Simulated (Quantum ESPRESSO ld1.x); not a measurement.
Q: These are the eigenvalues of the occupied orbitals of an atom or ion with whole-number occupations (eV). Calculated with ld1.x of Quantum ESPRESSO 7.5: scalar-relativistic Kohn-Sham, LDA (Slater exchange, VWN5 correlation), spin-polarised, spherical densities, point nucleus.

orbital  eigenvalue
1s down     -127821
1s up       -127821
2s up      -26021.5
2s down    -26021.3
2p up      -21755.1
2p down    -21755.0
3s up      -8286.01
3s down    -8284.05
3p up      -7106.41
3p down    -7104.33
3d up      -6151.44
3d down    -6149.79
4s up      -3584.91
4s down    -3582.31
4p up      -3167.52
4p down    -3165.14
4d up      -2792.50
4d down    -2790.12
4f up      -2448.03

Which element is it, and in what charge state? The configuration may be excited. Open shells, if any, are filled with parallel spins first.

A: Z = 95, americium, charge +48: Am48+ in [Kr] 4d10 4f1. The list shows which subshells hold electrons but not how many an open one holds; the 1s level, -4697.3 hartree, gives Z - s = 96.9 by -(Z - s)^2/2, which with screening and relativity narrows Z to a few neighbours, and the depths of the outer levels then fix element, charge and occupations together.

Time and hardware: the run behind this took 1.1 s of wall time on one thread (processor not recorded).
